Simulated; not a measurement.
Two structures of CH$_{5}$AlF$_{2}$O, singlet, reached by relaxing down either side of one saddle point (PBE0-D4/def2-TZVP). Energies are electronic, without zero-point energy. Program: an electronic-structure code. Basis: def2-TZVPP and def2-QZVPP. Cores are frozen in the correlated methods. Extrapolation: Hartree–Fock as exp(−7.88 √X), correlation as X^−2.97. First:

```
atom    x (Å)    y (Å)    z (Å)
 Al1  -0.5079   0.1738  -1.1141
  O2   0.9985   0.5726  -1.7538
  F3  -1.1487  -1.3270  -1.3373
  F4  -1.5101   1.3869  -0.6519
  H5   0.8087   0.3615   0.7207
  C6   0.1151  -0.1417   1.4079
  H7   1.5409  -0.0497  -2.2341
  H8  -0.4584   0.6048   1.9509
  H9  -0.5728  -0.8502   0.9289
 H10   0.7347  -0.7308   2.0827
```

Second:

```
10
angstrom
Al -0.6785 0.0235 -0.4941
O 1.0533 0.6469 -1.2283
F -0.6974 -1.2569 -1.5714
F -1.6851 1.2768 -0.8987
H 1.7937 0.7554 -0.6228
C -0.3188 -0.3129 1.3858
H 1.3108 0.0211 -1.9180
H -0.0076 0.5925 1.9168
H -1.2211 -0.6706 1.8910
H 0.4506 -1.0757 1.5397
```

Q: Which bonds change from the first to the second?

A: AlHOF₂ ([OH][Al]([F])[F]) + CH₄ → CH₃AlF₂ ([CH3][Al]([F])[F]) + H₂O (still joined by a long Al–O bond); bonds formed: Al1–C6, O2–H5; bonds broken: H5–C6; bonds weakened to dative contacts: Al1–O2.

Q: Give the saddle point's structure and its height above each. (To be estimated.)

A: By the calculation: 1.441 eV above the first and 0.991 eV above the second (CCSD(T) at an estimated basis limit (MP2 extrapolated from triple and quadruple zeta, plus CCSD(T) − MP2 in triple zeta)).
Al1  (-0.695, 0.185, -0.759)
O2  (1.066, 0.504, -1.110)
F3  (-1.210, -1.186, -1.522)
F4  (-1.674, 1.505, -0.796)
H5  (0.903, 0.116, 0.030)
C6  (0.018, -0.188, 1.161)
H7  (1.580, -0.066, -1.689)
H8  (-0.424, 0.628, 1.738)
H9  (-0.555, -1.107, 1.323)
H10  (0.991, -0.390, 1.625)
(Å)

The T1 diagnostic stays at or below 0.012.

Labels in which every atom is bracketed show which atoms are joined, not bond orders.

For scale, one of the runs: CCSD(T)/def2-TZVPP, 236 basis functions, launched by `dft run in.yaml --threads 4 --pin off --events-out ev --progress --plain --max-ram 9574MiB`. The run took 3.9 min on 4 CPU threads of an AMD EPYC (shared host), with 4.6 GiB of host memory at its peak.
